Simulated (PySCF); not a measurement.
Predicted microwave data (wB97X-D/def2-SVPD in PySCF (dipole) on a GFN2-xTB geometry, gas phase) for one isomer of C4H5N2P:

```
Rotational constants : A = 7226, B = 1585, C = 1300 MHz
Dipole components    : |μa| = 1.53 D, |μb| = 1.35 D, |μc| = 0.00 D
Inertial defect      : 0.00 u·Å²
κ                    : -0.90
```

Question: Which structure is it? (One computed conformer of each.)
A. `[CH2:1]=[CH:2][n:3]1[cH:4][p:5][cH:6][n:7]1` with C1–C2–N3–C4 180°
B. `[CH2:1]=[CH:2][c:3]1[nH:4][n:5][cH:6][p:7]1` with C1–C2–C3–N4 180°

Answer: A. It is C=Cn1cpcn1, a near-prolate asymmetric top, point group Cs. The candidates at the same level (rigid rotor, commonest isotopes):

| SMILES | A (MHz) | B (MHz) | C (MHz) | μa (D) | μb (D) | μc (D) | Δ (u·Å²) | point group | rotor |
| --- | --- | --- | --- | --- | --- | --- | --- | --- | --- |
| C=Cn1cpcn1 | 7226 | 1585 | 1300 | 1.53 | 1.35 | 0.00 | 0.00 | Cs | near-prolate asymmetric top |
| C=Cc1[nH]ncp1 | 4884 | 1917 | 1377 | 1.92 | 1.65 | 0.00 | 0.00 | Cs | asymmetric top |

`C=Cc1[nH]ncp1` has A 32 % too low. In the right answer the mirror of this Cs structure is the ab plane, so μc vanishes by symmetry. No structure here is proved a minimum.

Run times: of two timed runs behind this (TDDFT wB97X-D/def2-SVPD; inputs of 12 atoms), the shorter needed 32 s of wall time and the longer 1.8 min, on one thread (processor not recorded).
